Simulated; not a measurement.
Reactions of AlBH6N2, SMILES `[BH2][Al]([NH2])[NH2]`.

Calculated with an electronic-structure code (gas phase, PBE0-D4/def2-TZVP geometries, no zero-point term in ΔE). CCSD(T)/CBS is the MP2 limit (def2-TZVPP, def2-QZVPP) plus CCSD(T) − MP2 in def2-TZVPP, frozen cores. This one scheme is used for every species, atoms too. Functionals use def2-TZVPP. B3LYP here is the variant with VWN-RPA as its local correlation; programs differ in this. No spin–orbit coupling; open shells (•) take unrestricted orbitals. Spin–orbit coupling would lower the free atoms: a little for Al, B. Bonds to Ge are less sure, by a few kJ/mol each and by 10 to 20 or more in all where they break to atoms, as the def2 sets lack core-valence functions. Scalar relativity is left out up to krypton. Each species was taken in one conformer, which may not be the lowest.

```
                                                                                          reaction  B2PLYP (kJ/mol)  B3LYP-D4 (kJ/mol)  ωB97M-V (kJ/mol)  PBE0-D4 (kJ/mol)  CCSD(T)/CBS(def2) (kJ/mol)
                                                         `[BH2][Al]([NH2])[NH2]` → `N[B](N)[AlH2]`              -48                -55               -54               -65                         -42
                                  `[BH2][Al]([NH2])[NH2]` + `N=C=N` → `BN=C=N` + `[NH2][AlH][NH2]`             -161               -162              -156              -154                        -149
                                                  `[BH2][Al]([NH2])[NH2]` → Al• + B• + 6 H• + 2 N•             3272               3319              3315              3279                        3297
                             `[BH2][Al]([NH2])[NH2]` + `COCCCl` → `C[O][Al]([NH2])[NH2]` + `BCCCl`             -240               -237              -238              -228                        -236
                                     `[BH2][Al]([NH2])[NH2]` + CH₄ → `[BH2][Al]([CH3])[NH2]` + NH₃               96                 95                91                87                          93
                              `[BH2][Al]([NH2])[NH2]` + `OC1CC1` → `BC1(O)CC1` + `[NH2][AlH][NH2]`              -64                -62               -71               -68                         -64
`[BH2][Al]([NH2])[NH2]` + `[SiH3][SiH2]N[SiH2]Cl` → `BN([SiH2][SiH3])[SiH2]Cl` + `[NH2][AlH][NH2]`             -161               -162              -163              -155                        -158
                         `[BH2][Al]([NH2])[NH2]` + `[SH][GeH3]` → `B[S][GeH3]` + `[NH2][AlH][NH2]`             -136               -134              -135              -133                        -132
                       `[BH2][Al]([NH2])[NH2]` + `C=NC(=N)O` → `N=[C](O)[Al]([NH2])[NH2]` + `BN=C`             -172               -177              -169              -165                        -162
                        `[BH2][Al]([NH2])[NH2]` + `C=C(O)SC` → `[NH2][Al]([NH2])[OH]` + `BC(=C)SC`             -251               -246              -244              -234                        -251
```

Largest T1 diagnostic: 0.018, for Al•.

Wall times of runs on species here (4 to 15 atoms): PBE0-D4/def2-TZVPP single point (23 runs), 0.25 to 8 s each on 2 to 4 threads, plus one NVIDIA H100 GPU for one of the runs; B97M-V/def2-TZVPP single point (18 runs), 1 to 14 s each on 2 to 4 threads; wB97M-V/def2-TZVPP single point (23 runs), 0.9 to 21 s each on 2 to 4 threads, plus one NVIDIA H100 GPU for one of the runs; CCSD(T)/def2-QZVPP single point (5 runs), 4.8 s to 8.8 min each on 2 to 4 threads, plus one NVIDIA H100 GPU for one of the runs; PBE0-D4/def2-TZVP relaxation (23 runs), 0.85 to 97 s each on 2 to 4 threads, plus one NVIDIA H100 GPU for one of the runs; PBE0-D4/def2-TZVP vibrational analysis (18 runs), 1.7 s to 6.3 min each on 2 to 4 threads. They ran on various AMD EPYC, Arm Neoverse and Intel Xeon processors (where recorded). Some hosts and some GPUs were shared, and the program was a development build.
